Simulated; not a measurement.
Conformers and stereoisomers of C₂H₇ClO₂Si₂ (`C=C[SiH](O)[SiH](O)Cl`), each relaxed with PBE0-D4/def2-TZVP. CBS adds the triple-zeta coupled-cluster correction to the MP2 limit.

Not all of them had a frequency check.

Conformer A:

Z-matrix (Å, degrees):
```
Si
C 1 1.852
Si 1 2.349 2 111.3
O 1 1.654 2 106.9 3 120.2
H 1 1.493 2 110.9 3 -119.7
C 2 1.330 1 123.9 3 15.1
H 2 1.090 1 117.9 3 -166.2
O 3 1.645 1 105.0 2 168.5
Cl 3 2.073 1 110.2 2 -72.5
H 3 1.488 1 116.5 2 45.9
H 4 0.959 1 116.8 2 177.0
H 6 1.086 2 122.1 1 178.2
H 6 1.087 2 122.3 1 -1.2
H 8 0.959 3 118.4 1 -177.3
```

Conformer B:

Z-matrix (Å, degrees):
```
Si
C 1 1.858
Si 1 2.349 2 113.7
O 1 1.666 2 112.5 3 -111.2
H 1 1.491 2 108.9 3 127.9
C 2 1.331 1 123.2 3 -3.2
H 2 1.090 1 119.1 3 177.9
O 3 1.640 1 106.1 2 -95.7
Cl 3 2.068 1 107.3 2 145.2
H 3 1.480 1 119.6 2 24.8
H 4 0.958 1 118.6 2 -86.6
H 6 1.087 2 122.0 1 0.9
H 6 1.086 2 122.3 1 -178.9
H 8 0.962 3 114.5 1 -28.5
```

Question: Which is lowest in electronic energy at CCSD(T)/CBS (frozen core, def2 sets), and by how much? (Best estimate.)

Answer: Computed: A; B lies 1.1 kJ/mol higher. Gaps under about 2 kJ/mol don't settle the order.

Question: Give the energies relative to A (kJ/mol) with PBE-D4/def2-TZVPP, PBE0-D4/def2-TZVPP, PBE0/def2-TZVPP, HF/def2-TZVPP, HF/def2-QZVPP, HF/CBS(def2), CCSD/CBS(def2). (An estimate is asked.)

Answer: The calculation gave: 
| level | B |
| --- | --- |
| PBE-D4/def2-TZVPP | 0.7 |
| PBE0-D4/def2-TZVPP | 1.4 |
| PBE0/def2-TZVPP | 1.2 |
| HF/def2-TZVPP | 3.9 |
| HF/def2-QZVPP | 4.0 |
| HF/CBS(def2) | 4.0 |
| CCSD/CBS(def2) | 1.7 |

Wall-clock times of runs on species here (14 atoms): PBE0-D4/def2-TZVPP single point (2 runs), 1.9 to 3.3 s each; PBE-D4/def2-TZVPP single point (2 runs), 2.2 to 3.3 s each; MP2/def2-QZVPP single point (2 runs), 3.9 s each; CCSD(T)/def2-TZVPP single point (2 runs), 8 s each; PBE0-D4/def2-TZVP relaxation (2 runs), 37 to 69 s each. They ran on one NVIDIA H100 GPU, with 2 threads of AMD EPYC 7R13. The hosts and some GPUs were shared, and the program was a development build.
